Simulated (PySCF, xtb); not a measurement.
CH3ClF2OSi, SMILES OC[Si](F)(F)Cl.

GFN2-xTB run with xtb at its own geometry gives an orbital gap of 6.34 eV and a dipole moment of 1.88 D.

Coordinates come from a B3LYP-D3(BJ)/def2-SVP optimisation. The structure was generated by enumeration, and PubChem lists no compound with its InChIKey, so it may never have been made. Other conformers were not sampled.

Question: What does B3LYP/def2-TZVP (PySCF) give? (Estimate from the structure and the level; the computed values follow.)

Answer: gap 8.07 eV (levels -8.11 and -0.04 eV), dipole 1.69 D.
